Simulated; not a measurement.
Frontier orbitals of C3BF9O3, SMILES `FC(F)(F)OB(OC(F)(F)F)OC(F)(F)F`.

Z-matrix (Å, degrees):
```
C
F 1 1.328
F 1 1.328 2 108.4
F 1 1.319 2 108.7 3 117.9
O 1 1.356 2 111.5 3 -123.1
B 5 1.364 1 125.3 2 60.7
O 6 1.364 5 120.0 1 -0.0
O 6 1.364 5 120.0 1 180.0
C 7 1.356 6 125.3 5 180.0
C 8 1.356 6 125.3 5 -0.0
F 9 1.328 7 111.5 6 -60.6
F 9 1.328 7 111.5 6 60.7
F 9 1.319 7 108.1 6 -180.0
F 10 1.319 8 108.1 6 -180.0
F 10 1.328 8 111.5 6 60.7
F 10 1.328 8 111.5 6 -60.6
```

The species carries charge 0 and has multiplicity 1. The structure was optimised at the PBE0-D4/def2-TZVP level. It is one conformer, not always the lowest. Basis def2-TZVPP.

| functional | HOMO (eV) | LUMO (eV) |
| --- | --- | --- |
| B97M-V | -10.05 | -0.48 |

Task: Give HOMO and LUMO (eV) with LDA (SPW92), PBE, revPBE, BLYP, r2SCAN, PBE0, B3LYP, r2SCANh, r2SCAN0, HSE06 (plane-wave form), BHLYP, CAM-B3LYP, LC-ωPBE, ωB97X-V, ωB97M-V, HF. (An estimate is asked.)

Result: The calculation gave: 
| functional | HOMO | LUMO |
| --- | --- | --- |
| LDA (SPW92) | -9.72 | -1.52 |
| PBE | -9.42 | -1.06 |
| revPBE | -9.31 | -0.87 |
| BLYP | -9.34 | -0.95 |
| r2SCAN | -9.93 | -0.63 |
| PBE0 | -11.36 | 0.00 |
| B3LYP | -11.07 | -0.29 |
| r2SCANh | -10.65 | -0.27 |
| r2SCAN0 | -11.73 | 0.26 |
| HSE06 (plane-wave form) | -10.95 | -0.38 |
| BHLYP | -13.26 | 1.09 |
| CAM-B3LYP | -12.92 | 1.09 |
| LC-ωPBE | -14.23 | 2.42 |
| ωB97X-V | -13.89 | 2.33 |
| ωB97M-V | -13.82 | 2.11 |
| HF | -16.23 | 3.41 |

B3LYP here is the variant with VWN-RPA as its local correlation; programs differ in this. LC-ωPBE has ω = 0.4 bohr⁻¹. Positive LUMOs are unbound and depend on the basis.

Wall-clock times of runs on this molecule (16 atoms): PBE0-D4/def2-TZVPP single point, 1.9 s; LC-wPBE/def2-TZVPP single point, 2.1 s; B97M-V/def2-TZVPP single point, 2.4 s; wB97M-V/def2-TZVPP single point, 3 s; PBE0-D4/def2-TZVP relaxation, 13 s; PBE0-D4/def2-TZVP vibrational analysis, 80 s. They ran on one NVIDIA H100 GPU, with 11 threads of AMD EPYC 7R13. The hosts were shared, and the program was a development build.
